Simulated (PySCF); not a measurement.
Here is a job for PySCF.
```python
from pyscf import gto, scf

mol = gto.Mole()
mol.atom = '''
    As   -0.91408271    0.11757606   -1.17441154
    As    0.56448145    1.36964334    0.18453076
    As    0.91952912   -1.12533990   -0.34159932
    As   -0.56992786   -0.36187950    1.33148010
'''
mol.basis = 'sto-3g'
mol.charge = 1
mol.spin = 1
mol.verbose = 4
mol.build()

mf = scf.UHF(mol)
mf.kernel()
```

Task: What does this run give for the nuclear repulsion energy, HOMO energy, <S^2>, total energy, Mulliken (on the basis functions themselves) charges in atom order, number of basis functions?

Result: 
The nuclear repulsion energy is 1421.7195 Eh. The HOMO energy is -12.77 eV. The <S^2> comes out as 0.802 and the total energy comes out as -17674.093544 Ry. The Mulliken (on the basis functions themselves) charges in atom order comes out as As1 0.25, As2 0.25, As3 0.25, As4 0.25 and the number of basis functions comes out as 72.

These values belong to the state on which the SCF converged, which isn't shown to be the lowest.
